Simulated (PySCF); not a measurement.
Geometry:
| atom | x (Å) | y (Å) | z (Å) |
| --- | --- | --- | --- |
| F1 | -1.780 | -0.555 | -1.650 |
| C2 | -2.154 | -0.210 | -0.423 |
| F3 | -2.850 | -1.206 | 0.105 |
| F4 | -2.928 | 0.862 | -0.500 |
| C5 | -0.913 | 0.087 | 0.444 |
| C6 | -0.212 | 1.305 | -0.067 |
| C7 | 1.094 | 1.438 | -0.330 |
| P8 | 2.188 | 0.058 | -0.129 |
| C9 | 1.208 | -1.310 | 0.428 |
| C10 | -0.109 | -1.161 | 0.620 |
| H11 | -1.338 | 0.347 | 1.434 |
| H12 | -0.856 | 2.178 | -0.223 |
| H13 | 1.511 | 2.383 | -0.691 |
| H14 | 2.861 | -0.243 | -1.335 |
| H15 | 3.235 | 0.349 | 0.776 |
| H16 | 1.705 | -2.269 | 0.597 |
| H17 | -0.679 | -2.036 | 0.952 |

Total charge +1.

Geometry: PBE0-D3(BJ)/def2-SVP; GIAO shifts from PySCF 2.14, gas phase, non-relativistic, averaged over equivalent atoms.

At mPW1PW91/pcSseg-1 (212 basis functions):
| atoms | δ (ppm) |
| --- | --- |
| F1/F3/F4 | -76.1 |
| C6/C10 | 167.7 |
| C2 | 126.7 |
| C7/C9 | 100.9 |
| C5 | 49.0 |
| P8 | -97.9 |
| H12/H17 | 8.16 |
| H14 | 6.90 |
| H15 | 6.86 |
| H13/H16 | 6.42 |
| H11 | 4.03 |

Referencing at the same level of theory: 19F (σ = 177.88 ppm) vs CFCl3; 13C (σ = 183.54 ppm) and 1H (σ = 31.32 ppm) vs TMS; H3PO4 for 31P (σ = 308.48 ppm).

Question: Estimate the result of repeating the calculation with PBE0/pcSseg-1.

Answer: 
```json
{"atoms": "F1/F3/F4", "δ at PBE0/pcSseg-1": "-76.3", "change": "-0.2"}
{"atoms": "C6/C10", "δ at PBE0/pcSseg-1": "167.7", "change": "+0.0"}
{"atoms": "C2", "δ at PBE0/pcSseg-1": "126.7", "change": "+0.0"}
{"atoms": "C7/C9", "δ at PBE0/pcSseg-1": "100.8", "change": "-0.1"}
{"atoms": "C5", "δ at PBE0/pcSseg-1": "49.1", "change": "+0.1"}
{"atoms": "P8", "δ at PBE0/pcSseg-1": "-100.3", "change": "-2.4"}
{"atoms": "H12/H17", "δ at PBE0/pcSseg-1": "8.17", "change": "+0.01"}
{"atoms": "H14", "δ at PBE0/pcSseg-1": "6.92", "change": "+0.02"}
{"atoms": "H15", "δ at PBE0/pcSseg-1": "6.88", "change": "+0.02"}
{"atoms": "H13/H16", "δ at PBE0/pcSseg-1": "6.43", "change": "+0.01"}
{"atoms": "H11", "δ at PBE0/pcSseg-1": "4.03", "change": "+0.00"}
```

Referencing at the same level of theory: 19F (177.25 ppm) vs CFCl3; 13C (184.41 ppm), 1H (31.27 ppm) against TMS; 31P (310.13 ppm) against H3PO4.

The largest change is at P8 (phosphorus bonded to 2 C, 2 H, in a 6-membered ring). Cost: 212 basis functions, 31 s wall time on 1 thread of an Intel Xeon 6975P-C, shared host. The order of the carbon signals is the same at both levels.

Unscaled 19F shifts against computed CFCl3 carry errors that often reach 10 to 50 ppm. Experimental scales use liquid or dissolved standards, which lie at an offset from isolated H3PO4.
